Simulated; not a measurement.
Consider the formal exchange of groups at a C–B bond: `[AlH2][BH]CCl` + `C=N` → `N=CCCl` + `[BH2][AlH2]`.

Calculated with an electronic-structure code (gas phase, PBE0-D4/def2-TZVP geometries, no zero-point term in ΔE). CCSD(T)/CBS is the MP2 limit (def2-TZVPP, def2-QZVPP) plus CCSD(T) − MP2 in def2-TZVPP, frozen cores. This one scheme is used for every species. DFT in def2-TZVPP. B3LYP here is the variant with VWN-RPA as its local correlation; programs differ in this. HSE06 is defined as in plane-wave codes. One conformer a species, not always the lowest. Close contacts that the SMILES don't draw, and that count in the energies: Cl···B 2.18 Å in `[AlH2][BH]CCl`.

```
             level  ΔE (kJ/mol)  difference from CCSD(T)/CBS
            PBE-D4         34.8                          7.3
         revPBE-D4         33.0                          5.5
           BLYP-D4         27.3                         -0.2
         r2SCAN-D4         29.3                          1.8
            B97M-V         24.2                         -3.3
           PBE0-D4         30.2                          2.7
          B3LYP-D4         24.3                         -3.2
        r2SCANh-D4         28.6                          1.1
        r2SCAN0-D4         27.4                         -0.1
          HSE06-D4         30.6                          3.1
          BHLYP-D4         18.9                         -8.6
      CAM-B3LYP-D4         20.3                         -7.2
           ωB97X-V         21.3                         -6.2
           ωB97M-V         28.3                          0.8
            B2PLYP         25.0                         -2.5
          PBE-QIDH         28.2                          0.7
               PBE         33.9                          6.4
            revPBE         32.9                          5.4
            r2SCAN         29.1                          1.6
             B3LYP         22.6                         -4.9
           r2SCANh         28.3                          0.8
           r2SCAN0         27.0                         -0.5
             HSE06         29.6                          2.1
             BHLYP         16.3                        -11.2
         CAM-B3LYP         19.2                         -8.3
           LC-ωPBE         24.3                         -3.2
RPA@PBE/def2-TZVPP         29.5                          2.0
      MP2/def2-SVP         25.8                         -1.7
     CCSD/def2-SVP         22.2                         -5.3
  CCSD(T)/def2-SVP         25.9                         -1.6
     HF/def2-TZVPP          2.1                        -25.4
    MP2/def2-TZVPP         30.2                          2.7
SCS-MP2/def2-TZVPP         24.8                         -2.7
   CCSD/def2-TZVPP         22.3                         -5.2
CCSD(T)/def2-TZVPP         27.2                         -0.3
     HF/def2-QZVPP          1.9                        -25.6
    MP2/def2-QZVPP         30.3                          2.8
SCS-MP2/def2-QZVPP         24.8                         -2.7
      HF/CBS(def2)          1.9                        -25.6
    CCSD/CBS(def2)         22.6                         -4.9
       CCSD(T)/CBS         27.5                            0
```

Largest T1 diagnostic among the species: 0.012.

Leaving LDA and LC-ωPBE aside and taking each functional with its dispersion term where it has one, the values spread over 15.9 kJ/mol, from BHLYP-D4 to PBE-D4. In def2-TZVPP, CCSD(T) changes the Hartree–Fock value by +25.1 kJ/mol (the triples alone add +4.9 kJ/mol) and MP2 changes it by +28.2 kJ/mol. From PBE to PBE0 (25 % exact exchange), in def2-TZVPP and without D4, ΔE moves by −4.6 kJ/mol.

CCSD(T)/CBS has its own doubt, a few kJ/mol and more with outer-core shells, so smaller differences from it don't rank the levels.

Wall-clock times of runs on species here (5 to 9 atoms): CCSD(T)/def2-SVP single point (4 runs), 0.3 to 3.3 s each; PBE-D4/def2-TZVPP single point (4 runs), 0.7 to 3.6 s each; B3LYP-D4/def2-TZVPP single point (4 runs), 0.95 to 7.5 s each; r2SCAN-D4/def2-TZVPP single point (4 runs), 1.1 to 8 s each; PBE0-D4/def2-TZVP relaxation (4 runs), 3.6 s to 3.3 min each; CCSD(T)/def2-QZVPP single point (2 runs), 21 s to 3.7 min each. They ran on 2 threads of Arm Neoverse V1 or Intel Xeon Platinum 8488C (where recorded). Some hosts were shared, and the program was a development build.
